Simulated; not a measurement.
C2H7AlSi can be A, `C[SiH]1[CH2][AlH]1`, or B, `[CH2]1C[SiH2][AlH]1`.

Computed with an electronic-structure code on PBE0-D4/def2-TZVP structures; ΔE is electronic, products minus reactants. CCSD(T)/CBS adds triple-zeta CCSD(T) − MP2 to the extrapolated MP2 energy (def2 sets, frozen cores). DFT in def2-TZVPP. B3LYP here is the variant with VWN-RPA as its local correlation; programs differ in this.

(1) Which is lower in electronic energy at CCSD(T)/CBS, and by how much? (Estimate.)

(2) Give E(B) − E(A) in kcal/mol with B3LYP, B2PLYP, r2SCAN-D4, HF/def2-TZVPP, PBE-D4, ωB97M-V, B3LYP-D4. (An estimate is asked.)

(3) Does the order hold for the free energy at 298.15 K (harmonic terms from PBE0-D4)? (Best estimate.)

Largest T1 diagnostic: 0.012.

Answers

(1) The calculation gave: B, by 5.3 kcal/mol.

(2) The program gave: B3LYP -4.7, B2PLYP -5.0, r2SCAN-D4 -3.5, HF/def2-TZVPP -6.7, PBE-D4 -4.7, ωB97M-V -5.4, B3LYP-D4 -5.4. None reverses the order clearly.

(3) The calculation gave: Yes: G(B) − G(A) = -4.5 kcal/mol.

From r2SCAN to r2SCAN0 (25 % exact exchange), in def2-TZVPP and without D4, E(B) − E(A) moves by −0.9 kcal/mol. At CCSD(T), def2-SVP lies −3.5 kcal/mol from the extrapolated value and def2-TZVPP −0.4 kcal/mol.

Wall-clock times of runs on species here (11 atoms): PBE-D4/def2-TZVPP single point (2 runs), 2.6 to 2.9 s each; CCSD(T)/def2-TZVPP single point (2 runs), 4.2 to 4.6 min each. They ran on 2 threads of AMD EPYC 9B14 or AMD EPYC 9R14. The hosts were shared, and the program was a development build.
